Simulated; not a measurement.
**Si14H20 rod of 2 cages (charge 0, multiplicity 1)**

All values below come from an electronic-structure code with PBE0-D3(BJ)/def2-SVP // PBE-D3(BJ)/def2-SVP.

```yaml
HOMO: -7.34 eV
dipole_moment: 0.00 D
LUMO: -1.25 eV
HOMO–LUMO gap: 6.09 eV
vertical ionisation energy (Delta-SCF): 8.49 eV
total_energy: -4062.1923 Ha
cost: very roughly 100 core-minutes
```

```xyz
34

Si     2.0397    -0.6770    -0.6771
Si     0.6770    -2.0397     0.6771
Si     0.6770     0.6770    -2.0399
Si     3.4023     0.6815     0.6818
Si    -0.6815    -3.4023    -0.6818
Si    -0.6819    -0.6819    -3.4023
Si    -0.6770    -0.6770     2.0399
Si    -0.6770     2.0397    -0.6771
Si     2.0421     2.0421     2.0418
Si    -2.0421    -2.0421    -2.0418
Si    -2.0397     0.6770     0.6771
Si     0.6819     0.6819     3.4023
Si     0.6815     3.4023     0.6818
Si    -3.4023    -0.6815    -0.6818
H      2.8967    -1.5574    -1.5573
H      1.5573    -2.8967     1.5573
H      1.5573     1.5573    -2.8969
H      4.2857    -0.1831     1.5476
H      4.2868     1.5467    -0.1823
H      0.1830    -4.2857    -1.5477
H     -1.5468    -4.2868     0.1823
H      0.1824    -1.5476    -4.2861
H     -1.5476     0.1824    -4.2861
H     -1.5573    -1.5573     2.8969
H     -1.5573     2.8967    -1.5573
H      2.9147     2.9146     2.9143
H     -2.9147    -2.9146    -2.9143
H     -2.8967     1.5574     1.5573
H     -0.1824     1.5476     4.2861
H      1.5476    -0.1824     4.2861
H     -0.1830     4.2857     1.5477
H      1.5468     4.2868    -0.1823
H     -4.2857     0.1831    -1.5476
H     -4.2868    -1.5467     0.1823
```
